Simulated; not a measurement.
The tungsten ion W+, 73 electrons, occupied as [Xe] 4f14 5d3 6s1 5f1 (not the ground configuration). Method: scalar-relativistic Kohn-Sham, PBE, spin-polarised, spherical densities, finite nucleus; open shells are filled with parallel spins first (spin-orbit coupling, left out, can overturn this in heavy ions); Fermi nuclear charge, rms radius 5.3658 fm; computed with a radial shooting solver on a logarithmic mesh with Libxc functionals.

Local quantities along the radius. ELF = 1/(1 + alpha^2) is the electron localisation function; alpha = (tau - tau_W)/tau_unif compares the Pauli kinetic energy density with that of the uniform gas (summed over spins); -r V(r) is the screened charge that the Kohn-Sham potential of spin up presents (atomic units); r v_xc is r times the local exchange-correlation potential of spin up (hartree bohr); 4 pi r^2 rho is in e/bohr. tau is taken from the large components.

| r (bohr) | ELF | alpha | -r V(r) | r v_xc | 4 pi r^2 rho |
|---|---|---|---|---|---|
| 0.0008051 | 0.999 | 0.02262 | 73.69 | -0.1243 | 5.497 |
| 0.001127 | 0.999 | 0.02383 | 73.54 | -0.1404 | 9.233 |
| 0.001576 | 0.999 | 0.02613 | 73.32 | -0.1650 | 15.20 |
| 0.002188 | 0.999 | 0.03003 | 73.03 | -0.1983 | 24.11 |
| 0.003062 | 0.999 | 0.03701 | 72.62 | -0.2427 | 37.24 |
| 0.004285 | 0.998 | 0.04975 | 72.06 | -0.2970 | 54.62 |
| 0.005997 | 0.994 | 0.07497 | 71.29 | -0.3588 | 74.57 |
| 0.008391 | 0.983 | 0.1308 | 70.25 | -0.4224 | 92.39 |
| 0.01165 | 0.934 | 0.2660 | 68.91 | -0.4768 | 101.1 |
| 0.0163 | 0.717 | 0.6285 | 67.10 | -0.5153 | 97.38 |
| 0.02281 | 0.379 | 1.279 | 64.75 | -0.5394 | 89.90 |
| 0.03192 | 0.388 | 1.256 | 61.78 | -0.6134 | 98.78 |
| 0.04466 | 0.669 | 0.7035 | 58.12 | -0.7841 | 126.1 |
| 0.062 | 0.721 | 0.6214 | 53.75 | -0.8935 | 134.6 |
| 0.08676 | 0.419 | 1.177 | 48.43 | -0.8954 | 110.4 |
| 0.1214 | 0.446 | 1.114 | 42.41 | -1.013 | 111.1 |
| 0.1699 | 0.723 | 0.6187 | 35.86 | -1.225 | 122.6 |
| 0.2377 | 0.416 | 1.185 | 28.97 | -1.129 | 79.11 |
| 0.33 | 0.393 | 1.242 | 22.30 | -1.208 | 66.63 |
| 0.4618 | 0.714 | 0.6331 | 15.93 | -1.458 | 73.49 |
| 0.6462 | 0.487 | 1.026 | 10.77 | -1.302 | 40.51 |
| 0.9043 | 0.378 | 1.282 | 7.220 | -1.168 | 19.90 |
| 1.265 | 0.594 | 0.8270 | 4.941 | -1.182 | 11.56 |
| 1.771 | 0.432 | 1.146 | 3.521 | -1.035 | 4.617 |
| 2.458 | 0.360 | 1.334 | 2.751 | -0.8861 | 1.643 |
| 3.44 | 0.194 | 2.039 | 2.192 | -0.6517 | 0.4943 |
| 4.814 | 0.009 | 10.38 | 1.822 | -0.4858 | 0.1454 |
| 6.736 | 0.018 | 7.394 | 1.799 | -0.6381 | 0.1466 |
| 9.426 | 0.019 | 7.121 | 1.653 | -0.6104 | 0.1060 |
| 13.08 | 0.004 | 15.21 | 1.460 | -0.4552 | 0.02447 |
| 18.31 | 0.000 | 85.93 | 1.268 | -0.2675 | 0.001301 |

On this mesh the ELF has minima near r = 0.027, 0.10, 0.28, 0.76 bohr, which separate the shells, and maxima near 0.053 (0.74), 0.17 (0.72), 0.46 (0.71), 1.3 (0.59).

Run time: the run behind this took 0.33 s (wall time) on one thread of Arm Neoverse V2. The host was shared with other jobs.
